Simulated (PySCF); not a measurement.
# Correlation energy of Au³⁺ (gold, charge +3)

[Xe] 4f14 5d8, high-spin 3F determinant. Calculation: PySCF 2.14, in x2c-TZVPPall (11s7p7d3f1g, 97 functions); scalar relativity by spin-free X2C-1e. Frozen: [Kr] 4d10 4f14; 16 electrons correlated.

```
  level  correlation energy (mhartree)
   CCSD                        -402.03
    (T)                          -7.70
CCSD(T)                        -409.73
```

Diagnostics: T1 = 0.0038, D1 = 0.0071, largest double amplitude 0.023.

**Question.** Is a single reference adequate?

**Answer.** Yes, within this model without spin-orbit coupling: T1 lies below 0.03 and no double amplitude reaches 0.07.

This basis was not built for core-valence correlation, so the inner-shell part is incomplete.
